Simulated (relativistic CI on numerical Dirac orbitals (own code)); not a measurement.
Cm⁴⁺ (5f6) in a crystal field

Calculated by Dirac-Coulomb-Breit CI, KLI orbitals optimised for each configuration, model QED, valence Slater integrals scaled by 0.85, one configuration in a parametric crystal field (own radial code).

Field parameters in Wybourne normalisation; cubic f-shell fields have B⁴₄ = √(5/14) B⁴₀ and B⁶₄ = −√(7/2) B⁶₀. The field is a parameter set, without covalency.

S and J are read from ⟨S²⟩ = S(S + 1) and ⟨J²⟩ = J(J + 1) of each level; they are not fictitious spins.

Oh, B40 = 10400, B60 = 2510 cm⁻¹, the lowest 10 levels:

```json
{"E (cm⁻¹)": "0.0", "Degeneracy": "1", "Irrep": "A1", "S": "2.37", "J": "0.60"}
{"E (cm⁻¹)": "3330", "Degeneracy": "3", "Irrep": "T1", "S": "2.65", "J": "1.38"}
{"E (cm⁻¹)": "5744", "Degeneracy": "2", "Irrep": "E", "S": "2.80", "J": "2.25"}
{"E (cm⁻¹)": "6729", "Degeneracy": "3", "Irrep": "T2", "S": "2.81", "J": "2.48"}
{"E (cm⁻¹)": "9043", "Degeneracy": "1", "Irrep": "A2", "S": "2.85", "J": "3.40"}
{"E (cm⁻¹)": "9425", "Degeneracy": "3", "Irrep": "T2", "S": "2.84", "J": "3.31"}
{"E (cm⁻¹)": "9637", "Degeneracy": "3", "Irrep": "T1", "S": "2.84", "J": "3.44"}
{"E (cm⁻¹)": "11155", "Degeneracy": "3", "Irrep": "T2", "S": "2.83", "J": "4.08"}
{"E (cm⁻¹)": "11968", "Degeneracy": "2", "Irrep": "E", "S": "2.80", "J": "4.83"}
{"E (cm⁻¹)": "12210", "Degeneracy": "1", "Irrep": "A1", "S": "2.74", "J": "3.91"}
```

D4h, B20 = -1830, B40 = -2950, B44 = -4710, B60 = -1220, B64 = 260 cm⁻¹, the lowest 16 levels:

```csv
E (cm⁻¹),Degeneracy,Irrep,S,J
0.0,1,A1,2.38,0.16
3112,1,A2,2.66,1.07
3483,2,E,2.65,1.12
6072,1,B2,2.81,2.11
6280,2,E,2.80,2.11
6705,1,A1,2.80,2.09
7507,1,B1,2.79,2.04
9052,1,A2,2.85,3.14
9260,2,E,2.85,3.13
9457,1,B1,2.84,3.15
9566,1,B2,2.84,3.06
9596,2,E,2.85,3.04
11205,1,A1,2.83,4.09
11367,1,B1,2.85,4.04
11445,2,E,2.84,4.10
11776,1,A2,2.85,3.96
```

The next free-ion level lies 3395 cm⁻¹ above the lowest; the ground level cannot split, and the field only mixes in higher J.

Levels of this model without a field, named by their leading LS term: ⁷F0 0, ⁷F1 3395, ⁷F2 6623, ⁷F3 9393, ⁷F4 11753, ⁷F5 13672, ⁷F0 14784, ⁷F6 14809 cm⁻¹.
